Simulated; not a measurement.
PBE against PBE0 for NiS. Each level is taken at its own relaxed geometries (where no basis is named, def2-TZVP; DFT functionals carry a dispersion term only where D3 is named; B3LYP without a tag has the VWN-RPA local term).

The structure compared is the lowest at PBE0 among those that both levels reach and that pass the checks made (modes over 15 cm⁻¹, clear bonding, no singlet with degenerate open orbitals and, where defined, T1 under 0.022 for singlets or 0.03 for open shells and <S²> within 0.1 of the pure value). Its geometry at PBE0:

```xyz
2

Ni    -0.0136    -0.0182    -0.9782
S      0.0136     0.0182     0.9782
```
Charge 0, spin multiplicity 3.

| quantity | B3LYP/6-31G* | PBE | r2SCAN | B3LYP (VWN5) | PBE0 | PBE − PBE0 |
|---|---|---|---|---|---|---|
| mean S–Ni bond of the triplet (Å) | 1.968 | 1.970 | 1.958 | 1.974 | 1.957 | +0.014 |
| highest mode of the triplet (cm⁻¹) | 528 | 508 | 519 | 512 | 534 | -26 |

Open shells are unrestricted. Multiplicity 1 is left out (<S²> = 1.012 at PBE0). Multiplicity 5 is left out (unconverged or unlike at the two levels, or too high above the lowest end found). The multiplicity alone is fixed; the levels may sit in different spatial states. CCSD(T) was run as well and its T1 diagnostic is 0.044 or more at all its ends: a warning sign that the checks above can't see in DFT.

PBE0 is itself an approximate functional, so these are differences between two approximations. Differences are taken before rounding.
Like structures have the same bonds, angles within 12° and torsions within 30°; open shells and d-metal species must also agree within 0.045 Å and 12 % in the top mode, and such a diatomic may not be both longer by over 0.015 Å and stiffer by over 3 % at one level, to screen out the grossest mismatches of electronic state.
Bonds are judged by distance (1.2 times the sum of covalent radii, 1.32 for bridging hydrogen, 1.5 where pieces are held stiffly; atoms across a flat four-ring of two O, N, S or halogen bridges, and doubly bridged s-block atoms, are not joined).
